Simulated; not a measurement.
Reactions of CH$_{8}$GeSSi (`[SiH3][CH2][GeH2][SH]`).

Computed with an electronic-structure code on PBE0-D4/def2-TZVP structures; ΔE is electronic, products minus reactants. CCSD(T)/CBS is the MP2 limit (def2-TZVPP, def2-QZVPP) plus CCSD(T) − MP2 in def2-TZVPP, frozen cores. This one scheme is used for every species. Functionals use def2-TZVPP. For Ge outer-core shells are correlated without core-valence functions, which leaves a few kJ/mol of doubt a bond. Scalar relativity is left out up to krypton. Each species was taken in one conformer, which may not be the lowest.

```
                                                                             reaction  PBE-D4 (kJ/mol)  CCSD/CBS(def2) (kJ/mol)  CCSD(T)/CBS(def2) (kJ/mol)
                                       `[SiH3][CH2][GeH2][SH]` → `[SiH3]S[CH2][GeH3]`               52                       56                          55
                                      `[SiH3][CH2][GeH2][SH]` → `[GeH2]` + `[SiH3]CS`              262                      265                         271
                         `[SiH3][CH2][GeH2][SH]` + H₂S → `[SH][GeH2][SH]` + `C[SiH3]`              -58                      -49                         -49
                       `[SiH3][CH2][GeH2][SH]` + PH₃ → `[SiH3][CH2][GeH2][PH2]` + H₂S               19                       23                          22
                            `[SiH3][CH2][GeH2][SH]` + H₂S → `[SiH3]CS` + `[SH][GeH3]`               51                       59                          59
                `[SiH3][CH2][GeH2][SH]` + silanol → `[SiH3][O][GeH2][SH]` + `C[SiH3]`              -50                      -53                         -51
      `[SiH3][CH2][GeH2][SH]` + `N[SiH](N)N` → `N[SiH](N)N[SiH3]` + `[CH3][GeH2][SH]`              -47                      -53                         -51
                                    `[SiH3][CH2][GeH2][SH]` → `C[SiH3]` + `[SH][GeH]`               79                       92                          95
                        `[SiH3][CH2][GeH2][SH]` + H₂O → `[OH][GeH2][CH2][SiH3]` + H₂S               28                       23                          25
`[SiH3][CH2][GeH2][SH]` + `C[SiH2]OB[SiH3]` → `C[SiH2][GeH2][SH]` + `[SiH3]BOC[SiH3]`              145                      182                         179
```

Largest T1 diagnostic: 0.015, for `[SH][GeH]`.

Wall-clock times of runs on species here (3 to 14 atoms): PBE-D4/def2-TZVPP single point (21 runs), 0.2 to 4 s each on 2 to 4 threads; CCSD(T)/def2-QZVPP single point (6 runs), 1.4 to 65 s each on 2 threads, plus one NVIDIA H100 GPU for one of the runs; MP2/def2-QZVPP single point (14 runs), 4.3 to 47 s each on 2 to 4 threads; CCSD(T)/def2-TZVPP single point (21 runs), 0.3 s to 18 min each on 2 to 4 threads, plus one NVIDIA H100 GPU for one of the runs. They ran on various AMD EPYC and Arm Neoverse processors (where recorded). Some hosts and some GPUs were shared, so the times are rough. The program was a development build.
